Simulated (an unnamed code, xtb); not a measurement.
One start relaxed at several levels (xtb for GFN2-xTB, else the unnamed code in def2-TZVP; the unnamed code runs restricted): C2H6OSi2 (intended: SMILES C1=C[SiH2][SiH2]O1), unrefined distance-geometry conformer 2.

```xyz
11

C      1.3234     0.6370     0.4186
C      0.4398     1.2780    -0.3189
Si    -1.1700     0.3697    -0.3652
Si    -0.0756    -1.5410     0.1723
O      1.4437    -0.6914     0.0567
H      1.8796     1.1584     1.2262
H      0.6073     2.2308    -0.8493
H     -2.0974     0.7734     0.6532
H     -1.7190     0.2900    -1.7090
H     -0.3805    -1.9390     1.5404
H     -0.2514    -2.5659    -0.8251
```
Charge 0, spin multiplicity 1.

Bonds are judged by distance (1.2 times the sum of covalent radii, 1.32 for bridging hydrogen, 1.5 where pieces are held stiffly; atoms across a flat four-ring of two O, N, S or halogen bridges, and doubly bridged s-block atoms, are not joined).

```json
[
 {"level": "GFN2-xTB", "first stationary point": "minimum", "lowering from it (kcal/mol)": "0.0", "final structure": "same bonds", "point group": "Cs", "C–C bonds (Å)": "1.332", "C–O bonds (Å)": "1.344", "C–Si bonds (Å)": "1.881", "lowest mode (cm⁻¹)": "145", "rough cost (core-s, shared machine)": "-"},
 {"level": "PBE", "first stationary point": "minimum", "lowering from it (kcal/mol)": "0.0", "final structure": "same bonds", "point group": "Cs", "C–C bonds (Å)": "1.352", "C–O bonds (Å)": "1.365", "C–Si bonds (Å)": "1.865", "lowest mode (cm⁻¹)": "109", "rough cost (core-s, shared machine)": "400"},
 {"level": "PBE0", "first stationary point": "minimum", "lowering from it (kcal/mol)": "0.0", "final structure": "same bonds", "point group": "Cs", "C–C bonds (Å)": "?", "C–O bonds (Å)": "?", "C–Si bonds (Å)": "?", "lowest mode (cm⁻¹)": "?", "rough cost (core-s, shared machine)": "700"}
]
```

### Question
Estimate the withheld PBE0 entries.

### Answer

- PBE0, C–C bonds (Å): 1.341
- PBE0, C–O bonds (Å): 1.352
- PBE0, C–Si bonds (Å): 1.856
- PBE0, lowest mode (cm⁻¹): 111
